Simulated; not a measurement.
Program: an electronic-structure code. Geometries: PBE0-D4/def2-TZVP. ΔE: electronic, gas phase. CBS: MP2 limit from def2 TZ/QZ plus the TZ coupled-cluster correction, frozen cores. DFT in def2-TZVPP. For Se outer-core shells are correlated without core-valence functions, which leaves a few kJ/mol of doubt a bond. Scalar relativity is left out up to krypton. Each species was taken in one conformer, which may not be the lowest. Close contacts that the SMILES don't draw, and that count in the energies: Se···Al 2.72 Å in `[OH][AlH][CH2][SeH]`.

Reaction (redistribution): `N[SiH2]OCF` + `[OH][AlH][CH2][SeH]` → `N[SiH2]C[SeH]` + `[OH][AlH][O]CF`

`N[SiH2]OCF`:

Z-matrix (Å, degrees):
```
Si
O 1 1.666
N 1 1.697 2 112.2
H 1 1.487 2 105.5 3 -120.0
H 1 1.480 2 109.6 3 118.5
C 2 1.366 1 124.0 3 150.7
H 3 1.006 1 122.2 2 -66.2
H 3 1.006 1 120.9 2 86.1
F 6 1.381 2 110.6 1 72.3
H 6 1.093 2 109.0 1 -170.0
H 6 1.098 2 112.1 1 -46.3
```

`[OH][AlH][CH2][SeH]`:

```xyz
9

O    -0.778   -1.916   -0.741
Al   -0.657   -0.234   -0.516
C     1.125    0.430   -0.134
Se    0.577    0.522    1.788
H    -1.615   -2.373   -0.786
H    -1.897    0.735   -0.686
H     1.915   -0.322   -0.146
H     1.530    1.394   -0.429
H    -0.200    1.763    1.649
```

`N[SiH2]C[SeH]`:

Cartesian coordinates in Å:
```
N 1.681 -0.372 0.206
Si 0.419 0.385 -0.673
C -1.023 0.652 0.489
Se -1.636 -1.075 1.186
H 1.493 -1.241 0.679
H 2.628 -0.331 -0.133
H -0.123 -0.383 -1.837
H 0.961 1.672 -1.190
H -0.700 1.207 1.371
H -1.866 1.176 0.038
H -1.834 -1.690 -0.135
```

`[OH][AlH][O]CF`:

Cartesian coordinates in Å:
```
O 0.103 -0.386 2.182
Al -0.561 0.743 1.120
O -0.382 0.643 -0.569
C 0.231 -0.206 -1.425
F 0.864 -1.239 -0.735
H 0.611 -1.129 1.855
H -1.388 1.953 1.664
H 1.014 0.305 -1.997
H -0.493 -0.684 -2.095
```

| level | ΔE (kJ/mol) |
| --- | --- |
| PBE-D4 | -30.5 |
| r2SCAN-D4 | -30.1 |
| ωB97M-V | -33.0 |
| B2PLYP | -34.1 |
| CCSD(T)/def2-TZVPP | -33.1 |
| HF/def2-QZVPP | -35.2 |
| SCS-MP2/def2-QZVPP | -34.7 |
| MP2/CBS(def2) | -33.9 |

Q: What does CCSD(T)/CBS give? (An estimate is asked.)

A: the program gave: -32.4 kJ/mol. The listed levels differ from it by 1.9, 2.3, -0.6, -1.7, -0.7, -2.8, -2.3, -1.5 kJ/mol.

Largest T1 diagnostic among the species: 0.013.

The D4 term adds −3.3 kJ/mol with B3LYP and −1.8 kJ/mol with PBE0; it sums over pairs of atoms, weighted by their polarisabilities, and B3LYP, whose exchange is more repulsive, gets the larger term.

CCSD(T)/CBS has its own doubt, a few kJ/mol and more with outer-core shells, so smaller differences from it don't rank the levels.

B3LYP here is the variant with VWN-RPA as its local correlation; programs differ in this.

Wall-clock times of runs on species here (9 to 11 atoms): PBE-D4/def2-TZVPP single point (4 runs), 1.9 to 2.9 s each; r2SCAN-D4/def2-TZVPP single point (4 runs), 3.4 to 5.5 s each; B97M-V/def2-TZVPP single point (3 runs), 6 to 12 s each; MP2/def2-QZVPP single point (4 runs), 15 to 28 s each; PBE0-D4/def2-TZVP relaxation (4 runs), 23 to 45 s each; CCSD(T)/def2-TZVPP single point (4 runs), 1.8 to 3.3 min each. They ran on 2 to 4 threads of various AMD EPYC and Arm Neoverse processors (where recorded). Some hosts were shared with other jobs. The program was a development build.
